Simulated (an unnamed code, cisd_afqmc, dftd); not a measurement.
System: CHCl₂F, charge 0, singlet. CHCl2F (SMILES FC(Cl)Cl).
B3LYP-D3(BJ)/def2-TZVP minimum from the unnamed code:
```
C
F 1 1.3493
H 1 1.0849 2 109.62
Cl 1 1.7755 3 108.37 2 119.30
Cl 1 1.7755 3 108.37 2 -119.30
```
Charge 0, spin multiplicity 1.

Wanted: enthalpy of formation at 298 K (by atomisation, with harmonic B3LYP-D3(BJ) thermal terms and the atoms' measured values of the G2/97 table; no spin-orbit terms), in kJ/mol. Open shells are spin-unrestricted; no spin-orbit coupling. Correlated methods leave the cores frozen. Rows without X2C or -DK are non-relativistic. AFQMC/CISD: phaseless, guided by CISD from CCSD amplitudes; bars are statistical, one sigma. Outlying blocks are dropped, and bars are widened where a walk drifts. Over all cases where full CI ran beside it in this data, AFQMC minus full CI had a median of +0.1 mEh and passed +0.4 mEh in a tenth of the cases. CBS(X,Y): correlation extrapolated as X^-3, Hartree-Fock from the larger set (Q,5: extrapolated as (X+1)exp(-9√X)). A bracket is a step between two methods taken in the basis named. The functionals are non-relativistic, so their misses hold any scalar relativity. Double hybrids freeze cores in their MP2 part. '+ core + X2C': CCSD(T) terms for core correlation (cc-pwCVTZ, 1s frozen past Ne) and scalar relativity (cc-pVTZ-DK). For partners of very few electrons the exact lower level stands in for a higher one.

Measured: -68.0 kcal/mol, -284.5 kJ/mol (Active Thermochemical Tables 1.112 (ions: stationary electron), as tabulated in the package chemicals); atomic spin-orbit terms, which the calculations lack, would raise the computed values.

```csv
level,program,enthalpy of formation at 298 K (kJ/mol),error against that value
PBE/def2-TZVPD,unnamed code,-365.5,-81.0
B2GP-PLYP-D3(BJ)/def2-TZVPD,unnamed code + dftd3,-264.6,19.9
MP2/cc-pV(5+d)Z,unnamed code,-355.0,-70.5
"MP2/CBS(cc-pV(T+d)Z,cc-pV(Q+d)Z)",unnamed code,-365.3,-80.8
CCSDT(Q)/cc-pV(D+d)Z,unnamed code,-128.3,156.2
AFQMC/CISD/cc-pV(T+d)Z,cisd_afqmc,-234.6 ± 1.5,49.9
"CCSD(T)/CBS(cc-pV(Q+d)Z,cc-pV(5+d)Z) + [AFQMC/CISD - CCSD(T)]/cc-pV(T+d)Z + core + X2C",unnamed code + cisd_afqmc,-300.0 ± 1.5,-15.5
"CCSD(T)/CBS(cc-pV(Q+d)Z,cc-pV(5+d)Z) + [CCSDT(Q) - CCSD(T)]/cc-pV(D+d)Z + core + X2C",unnamed code,-297.9,-13.4
```

The highest level lies 13.4 kJ/mol below the tabulated value, which was not checked at its source. The missing atomic spin-orbit terms, chiefly those of the two chlorine atoms, account for much of that gap.
